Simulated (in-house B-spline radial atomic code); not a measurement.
A radial electron density 4πr²n(r) was computed for an atom or ion in its tabulated ground configuration with an all-electron radial atomic-structure program (B-spline basis); method: Dirac-Hartree-Fock, average of configuration. Columns: r (bohr), 4πr²n(r) (electrons per bohr), bar.

```
0.000172    12.61 ##
0.000218    17.48 ###
0.000277    23.77 ####
0.000351    31.64 ######
0.000444    41.37 ########
0.000563    53.47 ##########
0.000714    68.17 ############
0.000904    85.49 ################
 0.00115      106 ###################
 0.00145    128.1 #######################
 0.00184    152.3 ############################
 0.00233    176.2 ################################
 0.00295    197.7 ####################################
 0.00374    213.8 #######################################
 0.00474    221.2 ########################################
 0.00601    218.1 ########################################
 0.00761    205.8 #####################################
 0.00965    189.9 ##################################
  0.0122    180.4 #################################
  0.0155    186.5 ##################################
  0.0196    208.3 ######################################
  0.0249    231.7 ##########################################
  0.0315    234.7 ###########################################
  0.0399    213.7 #######################################
  0.0506    197.5 ####################################
  0.0641    215.7 #######################################
  0.0812    242.4 ############################################
   0.103    222.3 ########################################
    0.13    177.9 ################################
   0.165    178.5 ################################
   0.209    191.2 ###################################
   0.265    142.6 ##########################
   0.336    88.01 ################
   0.426     82.3 ###############
    0.54    76.84 ##############
   0.684     52.6 ##########
   0.866     33.4 ######
     1.1    22.56 ####
    1.39    14.58 ###
    1.76    8.399 ##
    2.23    4.447 #
    2.83    2.238 
    3.59    1.066 
    4.54    0.445 
    5.76   0.1397 
    7.29   0.0296 
    9.24  0.00358 
    11.7 0.0002141
```

(1) Which atom or ion is it?
A. Lv
B. Ts
C. Lv+
D. Fl

## Answers

(1) A. The area under the curve, ∫4πr²n dr = ∫r·4πr²n d(ln r) on this logarithmic grid, is 116 electrons, which only this option has. The configuration is [Rn] 5f14 6d10 7s2 7p4.

Timing: a run of the calculation behind this took 2.6 s on one thread (processor not recorded).
